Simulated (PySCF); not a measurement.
C3H6Si (charge 0, multiplicity 1)

Calculation: PBE0-D3(BJ)/def2-TZVP in PySCF. In this run the bonds changed from the drawn structure C=C[C][SiH3].

```yaml
HOMO: -7.55 eV
dipole_moment: 0.56 D
LUMO: -0.20 eV
HOMO–LUMO gap: 7.35 eV
total_energy: -407.1387 Ha
cost: around 40 core-seconds (rough)
```

Bonds (Å): C1–C2 1.300, C1–H5 1.085, C1–H6 1.085, C2–C3 1.301, C3–Si4 1.861, C3–H7 1.089, Si4–H8 1.488, Si4–H9 1.483, Si4–H10 1.488. Bond angles (°): C2–C1–H5 121.0, C2–C1–H6 121.0, H5–C1–H6 117.9, C1–C2–C3 178.2, C2–C3–Si4 121.4, C2–C3–H7 118.7, Si4–C3–H7 120.0, C3–Si4–H8 110.3, C3–Si4–H9 109.1, C3–Si4–H10 110.3, H8–Si4–H9 109.7, H8–Si4–H10 107.7, H9–Si4–H10 109.7.
Charge 0, spin multiplicity 1.
